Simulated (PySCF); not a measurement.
Al2(mu-OMe)2(H)4 (C2H10Al2O2), SMILES C[O][AlH2].C[O][AlH2] (of the two monomers; the molecule is their bridged dimer), neutral, multiplicity 1.

Geometry: PBE-D3(BJ)/def2-SVP. The isomer is the one that the SMILES or the coordinates give; other isomers of the formula were not compared.

All values below come from PBE-D3(BJ)/def2-SVP (PySCF).

Frequencies are harmonic and unscaled.

```tsv
mode	ν (cm⁻¹)	IR (km/mol)	moving atoms (share of kinetic energy)
1	61	6.9	C 48 %, H 28 %, Al 22 %
2	68	0.0	H 100 %
3	70	0.0	H 96 %
4	121	0.0	O 56 %, H 31 %, C 12 %
5	147	3.1	O 49 %, H 34 %, Al 14 %
6	166	1.4	C 47 %, H 30 %, Al 17 %
7	208	0.0	Al 34 %, H 30 %, C 26 %, O 10 %
8	326	0.0	Al 41 %, O 26 %, C 22 %, H 11 %
9	395	0.0	H 100 %
10	434	0.0	H 79 %, O 15 %
11	436	0.3	Al 34 %, H 26 %, O 21 %, C 19 %
12	461	0.0	O 39 %, Al 34 %, H 27 %
13	496	0.0	Al 48 %, O 20 %, C 19 %, H 12 %
14	515	0.0	H 71 %, Al 18 %, O 11 %
15	579	195.6	H 70 %, Al 15 %, O 14 %
16	616	261.9	O 60 %, Al 33 %
17	664	0.0	H 78 %, O 20 %
18	723	617.3	H 77 %, Al 19 %
19	752	472.2	H 96 %
20	773	0.0	H 92 %
21	1079	483.6	O 51 %, C 44 %
22	1119	0.0	O 50 %, C 36 %, H 15 %
23	1140	10.9	H 75 %, C 19 %
24	1141	0.0	H 65 %, C 21 %, O 13 %
25	1164	0.0	H 73 %, C 20 %
26	1165	5.7	H 73 %, C 20 %
27	1419	2.5	H 91 %
28	1420	0.0	H 92 %
29	1423	8.5	H 94 %
30	1424	0.0	H 93 %
31	1427	0.0	H 97 %
32	1427	12.0	H 97 %
33	1863	218.2	H 99 %
34	1866	0.0	H 95 %
35	1869	534.8	H 95 %
36	1873	0.0	H 98 %
37	2951	109.6	H 98 %
38	2952	0.0	H 98 %
39	3048	0.0	H 90 %, C 10 %
40	3048	21.8	H 90 %, C 10 %
41	3048	32.0	H 90 %, C 10 %
42	3048	0.0	H 90 %, C 10 %
```
